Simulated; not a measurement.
# Ligand exchange: C2H8Si + Sn(NH2)4 → C2H9NSi + SnH(NH2)3

Species: C2H8Si `CC[SiH3]`, singlet; Sn(NH2)4, singlet; C2H9NSi `CC[SiH2]N`, singlet; SnH(NH2)3, singlet. The partners trade H for NH2: Si–H and Sn–NH2 bonds give way to Si–NH2 and Sn–H.

Shapes, held fixed at every level: PBE0-D4/def2-TZVP. Flexible molecules stand in one conformer, not always the lowest. Programs: an electronic-structure code. The zero-point and thermal change to 298 K, harmonic and unscaled (PBE0-D4/def2-TZVP), is -1.6 kJ/mol.

```
                level                    kind  ΔH(298 K) (kJ/mol)  less CCSD(T)/def2-TZVPP
          HF/def2-SVP            Hartree–Fock               -44.5                    -13.3
  B3LYP-D4/def2-TZVPP           global hybrid               -36.0                     -4.8
   PBE0-D4/def2-TZVPP           global hybrid               -37.3                     -6.1
r2SCAN0-D4/def2-TZVPP           global hybrid               -40.2                     -9.0
   wB97X-V/def2-TZVPP  range-separated hybrid               -36.4                     -5.2
    B2PLYP/def2-TZVPP           double hybrid               -34.8                     -3.6
   CCSD(T)/def2-TZVPP   coupled cluster or CI               -31.2                      0.0
```

The highest level, CCSD(T)/def2-TZVPP, gives ΔH(298 K) = -31.2 kJ/mol; the levels span -44.5 to -31.2. The column of differences is taken from that level and isn't an error. No measured value is set beside it here. For atoms past krypton def2 sets carry core potentials with scalar relativity. Correlated rows may include outer-core shells of Sn, which these sets cover unevenly.

Cost: 32 timed runs behind this (inputs of 11 to 13 atoms) took 2.4 s to 3.4 min of wall time each (median 6 s), on 2 to 4 threads of various AMD EPYC, Arm Neoverse and Intel Xeon processors (where recorded), plus one NVIDIA H100 GPU for 8 of the runs. Some hosts and some GPUs were shared, and the program was a development build.
